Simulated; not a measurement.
Results of a calculation; reference values are marked as such.
The neodymium ion Nd2+, 58 electrons, occupied as [Xe] 4f4 (the NIST ground configuration).

Code: a radial shooting solver on a logarithmic mesh with Libxc functionals. Model: Dirac Kohn-Sham, revPBE, spin-unpolarised, spherical densities, point nucleus; open shells fill j = l - 1/2 first.

Energy parts (Ry):
part                       energy
total                 -19259.1667
kinetic                20772.0364
electron-nucleus      -47004.8432
Hartree                 7419.9139
exchange-correlation    -446.2737

Orbitals (lengths in bohr, moments of r in powers of bohr; <r^-3> diverges for s and p1/2; r(max) is where P^2 peaks):
orbital  occ.  eigenvalue (Ry)   r(max)   <1/r>      <r^2>  <r^-3>
1s1/2       2        -3188.174  0.01509   66.07  0.0007597       -
2s1/2       2        -516.2035  0.08564   15.64    0.01197       -
2p1/2       2        -488.3445  0.06509   15.61   0.008751       -
2p3/2       4        -450.1215  0.07053   14.03    0.01000    7950
3s1/2       2        -112.7077   0.2439   5.666    0.08092       -
3p1/2       2        -100.8245   0.2308   5.578    0.07596       -
3p3/2       4        -93.19312   0.2425   5.182    0.08331    1633
3d3/2       4        -72.52995   0.1941   5.052    0.06758   270.2
3d5/2       6        -70.88044   0.1974   4.952    0.06966   243.9
4s1/2       2        -23.15721   0.5656   2.352     0.4164       -
4p1/2       2        -18.67446   0.5731   2.246     0.4430       -
4p3/2       4        -17.02242   0.5981   2.114     0.4836   354.5
4d3/2       4         -9.66288   0.6143   1.893     0.5717   48.87
4d5/2       6         -9.37115   0.6225   1.860     0.5882   43.63
5s1/2       2         -3.91467    1.323  0.9011      2.436       -
5p1/2       2         -2.72045    1.451  0.7925      3.104       -
5p3/2       4         -2.49672    1.523  0.7472      3.434   47.52
4f5/2       4         -1.07315   0.6610   1.260      1.587   4.996
4f7/2       0         -1.04329   0.6662   1.245      1.642   4.825
5d3/2       0         -1.00218    2.069  0.4949      7.833   3.153
5d5/2       0         -0.98378    2.104  0.4859      8.096   2.785
6s1/2       0         -0.98356    3.383  0.3419      15.29       -
6p1/2       0         -0.73652    3.966  0.2900      21.09       -
6p3/2       0         -0.70551    4.120  0.2797      22.65   6.754

The highest occupied level is 4f5/2 at -14.601 eV. The density falls to 0.001 e/bohr^3 at r = 3.60 bohr. For comparison, the ionisation energy in NIST's Atomic Spectra Database is 22.09 eV (semi-empirical). In exact Kohn-Sham theory the highest level is minus the ionisation energy, but local and semilocal functionals leave it too shallow, through self-interaction and a potential that decays too fast; potentials with the right tail come closer.

Beside tabulated values, note that spin-unpolarised runs miss the spin-polarisation part of the exchange energy of open shells.

Cost: the run behind this took 0.2 s of wall time on one thread (processor not recorded).
